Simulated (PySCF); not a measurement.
HISSn, singlet, geometry from GFN2-xTB (such geometries of metal compounds can be far from the true shape) (core potentials on I, Sn); PBE/def2-SVP (PySCF).

A correct input:

Here is a job for PySCF.
```python
from pyscf import gto, scf, dft

mol = gto.Mole()
mol.atom = '''
    Sn    0.15992692   -1.07544559    0.45459787
    I     0.57075440    1.45152827   -0.42814827
    S    -2.24153337   -1.28771573   -0.02400241
    H    -2.38179503   -2.55526768    0.34600326
'''
mol.basis = 'def2-svp'
mol.ecp = {'I': 'def2-svp', 'Sn': 'def2-svp'}
mol.verbose = 3
mol.build()

mf = dft.RKS(mol)
mf.xc = 'pbe'
mf.kernel()
```

It converges to -910.57377 Eh.

Edit:
```diff
 mf = dft.RKS(mol)
-mf.xc = 'pbe'
+mf.xc = 'pbe,'
 mf.kernel()
```

What does the program do after this edit?

A comma was put behind the name, which keeps the exchange part alone. The run ends without an error, but with the wrong result: -907.79889 Eh against -910.57377 Eh for the correct input (2.77 Eh). Signs: functional in use pbe, in place of pbe.

Edit:
```diff
 mf = dft.RKS(mol)
-mf.xc = 'pbe'
+mf.xc = 'pbe,lyp'
 mf.kernel()
```

What does the program do after this edit?

The correlation part of another functional was typed. The run ends without an error, but with the wrong result: -910.35767 Eh against -910.57377 Eh for the correct input (135.6 kcal/mol). Signs: functional in use pbe,lyp in place of pbe.
